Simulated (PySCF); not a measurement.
This PySCF input asks for the NMR shieldings of `F/C=C\C1=[CH][GeH2][CH]=C1`, C6H7FGe; the geometry comes from GFN2-xTB.

```python
import basis_set_exchange as bse
import numpy as np
from pyscf import gto, dft
from pyscf.prop import nmr

atoms = """
F     2.458316   -1.934630    0.140937
C     2.710308   -0.630269   -0.046660
C     1.772137    0.307730   -0.129851
C     0.330880    0.151642   -0.040228
C    -0.342608   -1.002232    0.150971
Ge   -2.249638   -0.627490    0.195835
C    -1.813343    1.250853   -0.087148
C    -0.486565    1.368514   -0.168213
H     3.772078   -0.443133   -0.121411
H     2.130821    1.316685   -0.282830
H     0.148615   -1.951898    0.257422
H    -2.928218   -0.935436    1.497815
H    -3.055296   -1.271121   -0.893142
H    -2.473137    2.097374   -0.171835
H     0.021236    2.311400   -0.323576
"""
names = dict.fromkeys(["F", "C", "Ge", "H"], "pcSseg-1")
basis = {el: gto.basis.parse(bse.get_basis(n, elements=[el], fmt="nwchem")) for el, n in names.items()}
mol = gto.M(atom=atoms, basis=basis, charge=0, verbose=0)
mf = dft.RKS(mol, xc="PBE0")
mf.grids.level = 2
mf.grids.alignment = dft.numint.BLKSIZE   # the property module wants whole blocks of grid points
mf.conv_tol = 1e-9
mf.kernel()

calc = nmr.RKS(mf)   # GIAO
C = mf.mo_coeff
Co = C[:, mf.mo_occ > 0]
resp = mf.gen_response(singlet=True, hermi=2)
def vind(x):   # induced exchange potential for any number of trial vectors
    d = np.einsum("pi,xij,qj->xpq", C, 2 * x.reshape(-1, C.shape[1], Co.shape[1]), Co, optimize=True)
    return np.einsum("xpq,pi,qj->xij", resp(d - d.transpose(0, 2, 1)), C, Co, optimize=True).ravel()
mo1, _ = nmr.rhf.solve_mo1(calc, with_cphf=vind)
sigma = calc.kernel(mo1)
for i, s in enumerate(sigma):   # ppm
    print("%2d %-2s %9.2f" % (i, mol.atom_pure_symbol(i), np.trace(s) / 3))
```

Question: What are the results?

Answer: 
```
 0 F     281.96
 1 C      23.99
 2 C      71.86
 3 C      32.63
 4 C      50.80
 5 Ge   1467.78
 6 C      50.16
 7 C      28.82
 8 H      24.68
 9 H      26.15
10 H      24.61
11 H      27.01
12 H      27.01
13 H      25.19
14 H      24.69
```

These numbers come from an equivalent density-fitted implementation of the same equations, which agrees with the script to about 0.01 ppm for H and up to a few tenths of a ppm for heavy atoms, so last digits may differ.

Relativistic effects, spin–orbit coupling among them, are left out; they matter for Ge and for the light atoms bonded to it.

Size and cost of the density-fitted run: 195 basis functions, 37 s wall time on 1 thread of an Arm Neoverse V2, shared host; peak memory 0.85 GiB.
